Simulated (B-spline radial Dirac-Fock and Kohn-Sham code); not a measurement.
Np¹⁷⁺: scattering cross sections and density moments

System: neptunium as Np¹⁷⁺, configuration 1s2 2s2 2p6 3s2 3p6 3d10 4s2 4p6 4d10 4f14 5s2 5p6 5d8.

The run's input, task.json:

```json
{"items": [{
  "Z": 93,
  "q": 17,
  "cfg": [[1, 0, 2], [2, 0, 2], [2, 1, 6], [3, 0, 2], [3, 1, 6], [3, 2, 10], [4, 0, 2], [4, 1, 6], [4, 2, 10], [4, 3, 14], [5, 0, 2], [5, 1, 6], [5, 2, 8]],
  "A": 237,
  "rrms": 5.7436,
  "do": ["scatter"],
  "s": [0.0, 0.1, 0.12, 0.14, 0.17, 0.21, 0.26, 0.32, 0.39, 0.48, 0.58, 0.71, 0.87, 1.06, 1.29, 1.58, 1.93, 2.36, 2.88, 3.52, 4.3, 5.25, 6.42],
  "pz": [0, 0.1, 0.2, 0.3, 0.4, 0.5, 0.6, 0.8, 1.0, 1.2, 1.4, 1.6, 1.8, 2.0, 2.5, 3.0, 4.0, 5.0, 7.0, 10.0, 15.0, 20.0, 30.0, 40.0, 60.0, 100.0],
  "hv_scatter": [1000, 2000, 5000, 8047.8, 10000, 17479.3, 30000, 50000]
}]}
```

Run with: `python xray_run.py task.json out`

These are calculated numbers from a B-spline atomic structure program; the model is Dirac-Fock densities.

- Sum of ⟨r⟩: 25.92 bohr
- Sum of ⟨r²⟩: 14.87 bohr²
- Sum of ⟨1/r⟩: 789.88 per bohr
- Langevin diamagnetic susceptibility: -11.8 × 10⁻⁶ cm³/mol
- Lamb shielding (α²/3)Σ⟨1/r⟩: 14020 ppm

Coherent scattering is the Thomson cross section weighted by f₀², without anomalous dispersion; incoherent scattering is Klein-Nishina weighted by S. The Lamb formula is the non-relativistic shielding expression. Electron correlation is left out. A dash stands where the photon energy is too low for the approximation behind that column; near and below the binding energies the other columns are rough too.

| hν (keV) | coherent (b) | incoherent (b) | incoherent per electron (b) |
| --- | --- | --- | --- |
| 1 | 3807 | – | – |
| 2 | 3704 | – | – |
| 5 | 3127 | 3.634 | 0.0478 |
| 8.0478 | 2456 | 6.940 | 0.0913 |
| 10 | 2097 | 8.949 | 0.118 |
| 17.4793 | 1234 | 15.21 | 0.200 |
| 30 | 627.6 | 21.54 | 0.283 |
| 50 | 306.4 | 26.75 | 0.352 |
